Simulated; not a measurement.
The numbers below are computed, except where a source is named.
Correlation energies from several functionals, in hartree. Species: Al2+ [Ne] 3s1; In+ [Kr] 4d10 5s2; Yb+ [Xe] 4f14 6s1; Lr2+ [Rn] 5f14 7s1; Zn+ [Ar] 3d10 4s1. Code: a radial shooting solver on a logarithmic mesh with Libxc functionals. Model: non-relativistic Kohn-Sham, LDA (Slater exchange, Perdew-Wang correlation), spin-polarised, spherical densities, point nucleus. Every spin shell is full or empty, so the densities are truly spherical. Functionals are evaluated on that one density, not self-consistently.

[
 {"functional": "PW92", "Al2+": "-0.87670", "In+": "-4.6149", "Yb+": "-7.0709", "Lr2+": "-11.006", "Zn+": "-2.6069"},
 {"functional": "VWN5", "Al2+": "-0.88121", "In+": "-4.6351", "Yb+": "-7.1008", "Lr2+": "-11.049", "Zn+": "-2.6195"},
 {"functional": "PZ", "Al2+": "-0.87355", "In+": "-4.6132", "Yb+": "-7.0740", "Lr2+": "-11.020", "Zn+": "-2.6020"},
 {"functional": "Wigner", "Al2+": "-0.54277", "In+": "-2.5716", "Yb+": "-3.7069", "Lr2+": "-5.4798", "Zn+": "-1.5244"},
 {"functional": "PBE", "Al2+": "-0.39168", "In+": "-2.5672", "Yb+": "-4.1035", "Lr2+": "-6.6297", "Zn+": "-1.3749"},
 {"functional": "PBEsol", "Al2+": "-0.46376", "In+": "-2.9071", "Yb+": "-4.6072", "Lr2+": "-7.3765", "Zn+": "-1.5758"},
 {"functional": "LYP", "Al2+": "-0.44319", "In+": "-2.4527", "Yb+": "-3.7089", "Lr2+": "-5.6505", "Zn+": "-1.3973"},
 {"functional": "P86", "Al2+": "-0.44032", "In+": "-2.9105", "Yb+": "-4.6202", "Lr2+": "-7.4152", "Zn+": "-1.5594"},
 {"functional": "PW91", "Al2+": "-0.43377", "In+": "-2.7745", "Yb+": "-4.4106", "Lr2+": "-7.0911", "Zn+": "-1.4938"},
 {"functional": "OP (B88)", "Al2+": "-0.43145", "In+": "-2.3801", "Yb+": "-3.6270", "Lr2+": "-5.5732", "Zn+": "-1.3489"},
 {"functional": "TPSS", "Al2+": "-0.39314", "In+": "-2.5698", "Yb+": "-4.1014", "Lr2+": "-6.6245", "Zn+": "-1.3770"},
 {"functional": "revTPSS", "Al2+": "-0.40307", "In+": "-2.6012", "Yb+": "-4.1382", "Lr2+": "-6.6694", "Zn+": "-1.3984"},
 {"functional": "r2SCAN", "Al2+": "-0.39347", "In+": "-2.5860", "Yb+": "-4.1877", "Lr2+": "-6.7034", "Zn+": "-1.3998"},
 {"functional": "Tao-Mo", "Al2+": "-0.35390", "In+": "-2.4805", "Yb+": "-4.0059", "Lr2+": "-6.5128", "Zn+": "-1.3111"}
]

Cost: 5 timed runs behind this took 0.29 to 0.75 s of wall time each (median 0.46 s), on one thread (processor not recorded).
